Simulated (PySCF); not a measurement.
How do the members of this family differ from one of them?

PySCF, CAM-B3LYP/def2-SVPD, density fitting, gas phase; each molecule at its own PBE0-D3(BJ)/def2-SVP geometry, one conformer. Singlet excitations by full TDDFT with frozen cores and triplets by Tamm–Dancoff TDDFT. 

Reference: `[H][Ge]([H])([H])[CH3]`, with HOMO energy -10.32 eV, LUMO energy 0.99 eV, lowest singlet excitation 8.23 eV, lowest triplet excitation 7.80 eV, mean polarisability 46.7 au and dipole moment 0.67 D.

Changes against it:

```json
{"molecule": "[H][Ge]([H])([H])[I]", "Δ HOMO energy (eV)": "+1.53", "Δ LUMO energy (eV)": "-1.36", "Δ lowest singlet excitation (eV)": "-3.17", "Δ lowest triplet excitation (eV)": "-3.19", "Δ mean polarisability (au)": "+21.5", "Δ dipole moment (D)": "+1.06"}
{"molecule": "[H][Ge]([H])([H])[C](C)(C)C", "Δ HOMO energy (eV)": "+1.31", "Δ LUMO energy (eV)": "+0.01", "Δ lowest singlet excitation (eV)": "-1.00", "Δ lowest triplet excitation (eV)": "-0.85", "Δ mean polarisability (au)": "+36.2", "Δ dipole moment (D)": "+0.09"}
{"molecule": "[H][Ge]([H])([H])[CH]=C", "Δ HOMO energy (eV)": "+1.11", "Δ LUMO energy (eV)": "-0.45", "Δ lowest singlet excitation (eV)": "-1.61", "Δ lowest triplet excitation (eV)": "-3.64", "Δ mean polarisability (au)": "+11.0", "Δ dipole moment (D)": "-0.09"}
{"molecule": "[H][Ge]([H])([H])[C](F)(F)F", "Δ HOMO energy (eV)": "-0.62", "Δ LUMO energy (eV)": "-0.28", "Δ lowest singlet excitation (eV)": "+0.49", "Δ lowest triplet excitation (eV)": "+0.06", "Δ mean polarisability (au)": "+0.4", "Δ dipole moment (D)": "+1.62"}
{"molecule": "[H][Ge]([H])([H])[N]=C=S", "Δ HOMO energy (eV)": "+1.83", "Δ LUMO energy (eV)": "-0.48", "Δ lowest singlet excitation (eV)": "-3.18", "Δ lowest triplet excitation (eV)": "-3.32", "Δ mean polarisability (au)": "+28.3", "Δ dipole moment (D)": "+2.99"}
{"molecule": "[H][Ge]([H])([H])[F]", "Δ HOMO energy (eV)": "-0.84", "Δ LUMO energy (eV)": "-0.41", "Δ lowest singlet excitation (eV)": "-0.39", "Δ lowest triplet excitation (eV)": "-0.45", "Δ mean polarisability (au)": "-14.8", "Δ dipole moment (D)": "+1.64"}
{"molecule": "[H][Ge]([H])([H])[C]#N", "Δ HOMO energy (eV)": "-0.79", "Δ LUMO energy (eV)": "-0.57", "Δ lowest singlet excitation (eV)": "-1.08", "Δ lowest triplet excitation (eV)": "-1.92", "Δ mean polarisability (au)": "-1.1", "Δ dipole moment (D)": "+3.31"}
{"molecule": "[H][Ge]([H])([H])[CH](C)C", "Δ HOMO energy (eV)": "+1.07", "Δ LUMO energy (eV)": "+0.05", "Δ lowest singlet excitation (eV)": "-0.84", "Δ lowest triplet excitation (eV)": "-0.71", "Δ mean polarisability (au)": "+24.2", "Δ dipole moment (D)": "+0.14"}
{"molecule": "[H][Ge]([H])([H])[NH]C", "Δ HOMO energy (eV)": "+2.56", "Δ LUMO energy (eV)": "+0.03", "Δ lowest singlet excitation (eV)": "-2.74", "Δ lowest triplet excitation (eV)": "-2.62", "Δ mean polarisability (au)": "+7.4", "Δ dipole moment (D)": "-0.03"}
{"molecule": "[H][Ge]([H])([H])[N](C)CC", "Δ HOMO energy (eV)": "+2.87", "Δ LUMO energy (eV)": "+0.01", "Δ lowest singlet excitation (eV)": "-2.68", "Δ lowest triplet excitation (eV)": "-2.46", "Δ mean polarisability (au)": "+31.3", "Δ dipole moment (D)": "-0.13"}
{"molecule": "[H][Ge]([H])([H])[O][Si](C)(C)C", "Δ HOMO energy (eV)": "+1.07", "Δ LUMO energy (eV)": "-0.10", "Δ lowest singlet excitation (eV)": "-1.20", "Δ lowest triplet excitation (eV)": "-1.11", "Δ mean polarisability (au)": "+48.3", "Δ dipole moment (D)": "+0.17"}
```

Rows whose labels were lost:

```
row  Δ HOMO energy (eV)  Δ LUMO energy (eV)  Δ lowest singlet excitation (eV)  Δ lowest triplet excitation (eV)  Δ mean polarisability (au)  Δ dipole moment (D)
  P               +0.75               +0.08                             -0.48                             -0.37                       +36.4                +0.17
  Q               +0.74               -1.00                             -2.15                             -2.18                        +7.5                +1.31
  R               +0.52               -0.38                             -0.98                             -1.16                        +5.4                +2.65
```

Problem. Which row belongs to which of `[H][Ge]([H])([H])[Br]`, `[H][Ge]([H])([H])[N]=C=O` and `[H][Ge]([H])([H])[CH2]CCC`?

Solution. P = `[H][Ge]([H])([H])[CH2]CCC`, Q = `[H][Ge]([H])([H])[Br]` and R = `[H][Ge]([H])([H])[N]=C=O`. P and Q are told apart most clearly by the mean polarisability (+36.4 against +7.5 au); P and R are told apart most clearly by the mean polarisability (+36.4 against +5.4 au); Q and R are told apart most clearly by the lowest singlet excitation (-2.15 against -0.98 eV); P comes close to the labelled row of `[H][Ge]([H])([H])[C](C)(C)C` in every column.

Problem. Fit a straight line for the change of the lowest singlet excitation against that of the lowest triplet excitation over the labelled rows, and test it on P, Q and R.

Solution. Over the 11 labelled rows the slope is 0.807 eV/eV, the intercept -0.10 eV, r = 0.86 and the standard error 0.65 eV. P: predicted -0.40, computed -0.48 eV; Q: predicted -1.86, computed -2.15 eV; R: predicted -1.03, computed -0.98 eV. The mean miss is 0.14 eV, against 0.76 eV for guessing the labelled rows' mean: the line carries over to these rows.

Run times: 15 timed runs behind this (TDDFT CAM-B3LYP/def2-SVPD; inputs of 5 to 18 atoms) took 5.2 s to 3.4 min of wall time each (median 28 s), on one thread of various AMD EPYC and Arm Neoverse processors (where recorded). Some hosts were shared, so the times are rough.
